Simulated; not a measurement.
Correlation energies from several functionals, in hartree. Species: As3+ [Ar] 3d10 4s2; Bh [Rn] 5f14 6d5 7s2; Br2+ [Ar] 3d10 4s2 4p3. Method: non-relativistic Kohn-Sham, r2SCAN, spin-polarised, spherical densities, point nucleus; meta-GGA in the generalised Kohn-Sham scheme; computed with a radial shooting solver on a logarithmic mesh with Libxc functionals. Every spin shell is full or empty, so the densities are truly spherical. Functionals are evaluated on that one density, not self-consistently.

functional     As3+       Bh     Br2+
PW92        -2.8172  -11.541  -3.0379
VWN5        -2.8305  -11.586  -3.0525
Wigner      -1.6101  -5.7074  -1.6903
Chachiyo    -2.7772  -11.422  -2.9924
TPSS        -1.4820  -6.9725  -1.6137
SCAN        -1.4885  -7.0461  -1.6139
r2SCAN      -1.4988  -7.0476  -1.6264
B95         -1.7984  -8.7246  -1.9436
Tao-Mo      -1.4135  -6.8546  -1.5390

Time and hardware: 3 timed runs behind this took 0.25 to 0.56 s of wall time each, on one thread (processor not recorded).
